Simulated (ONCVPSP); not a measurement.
# Building the ONCV potential for tellurium (Te) (LDA (Perdew-Wang 92), scalar-relativistic).

```
Element                 : tellurium
Generator               : ONCVPSP 4.0.1
Type                    : optimised norm-conserving Vanderbilt (ONCV)
Functional              : LDA (Perdew-Wang 92)
Relativity              : scalar-relativistic
Frozen core             : [Kr] 4d10
Valence charge          : 6
Reference configuration : 5s1.75 5p4.25
Partial waves           : 5s: rc 1.45 bohr, ncon 4, nbas 8, qcut 5.6 1/bohr, 2 projectors, debl 3.4 Ha; 5p: rc 2.15 bohr, ncon 5, nbas 8, qcut 3.9 1/bohr, 2 projectors, debl 1.2 Ha; d scattering state at 0.02 Ha: rc 1.65 bohr, ncon 3, nbas 7, qcut 5.6 1/bohr, 2 projectors, debl 1.7 Ha
Local potential         : polynomial inside 1.15 bohr (lpopt 5, dvloc0 3 Ha)
Core correction         : none
```

(1) Is a potential produced?

Answers

(1) No. ONCVPSP 4.0.1 stopped with "optimize: ERROR ps0norm > uunorm, code will stop": the continuity conditions at rc already need more norm inside rc than the all-electron wave has, so norm conservation cannot be met. It happened in the s channel.

The ONCVPSP run behind this lasted 0.32 s of wall time on one thread (processor not recorded).
